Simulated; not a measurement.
Values are calculated unless marked as measured or tabulated.
Charge is removed step by step from the 5p down level of neutral francium, starting from [Kr] 4d10 4f14 5s2 5p(up 3, down 3) 5d10 6s2 6p6 7s1. Code: a radial shooting solver on a logarithmic mesh with Libxc functionals. Model: scalar-relativistic Kohn-Sham, r2SCAN, spin-polarised, spherical densities, finite nucleus; open shells are filled with parallel spins first (spin-orbit coupling, left out, can overturn this in heavy ions); meta-GGA in the generalised Kohn-Sham scheme; Fermi nuclear charge, rms radius 5.6951 fm.

removed (e)  E - E(0) (eV)  eigenvalue (eV)  E minus straight line (eV)
0                    0.000          -146.71                       0.000
0.1                 14.731          -148.26                      -0.721
0.2                 29.617          -149.82                      -1.286
0.3                 44.662          -151.41                      -1.694
0.4                 59.865          -153.01                      -1.942
0.5                 75.230          -154.63                      -2.030
0.6                 90.757          -156.27                      -1.954
0.7                 106.45          -157.91                      -1.715
0.8                 122.30          -159.58                      -1.310
0.9                 138.33          -161.25                      -0.739
1                   154.52          -162.94                       0.000

Removing the whole electron costs 154.52 eV by Delta-SCF, against 146.71 eV from minus the eigenvalue at the starting occupation. Slater's transition state (half an electron removed) gives 154.63 eV. Integrating minus the eigenvalue over the occupation (Janak's theorem) gives 154.69 eV. In this scalar-relativistic scheme the density is built from large components alone, so the theorem holds only approximately. The mean slope of the eigenvalue, de/dn, is 16.2 eV per electron.

Run times: 11 timed runs behind this took 0.3 to 0.31 s of wall time each (median 0.31 s), on one thread (processor not recorded).
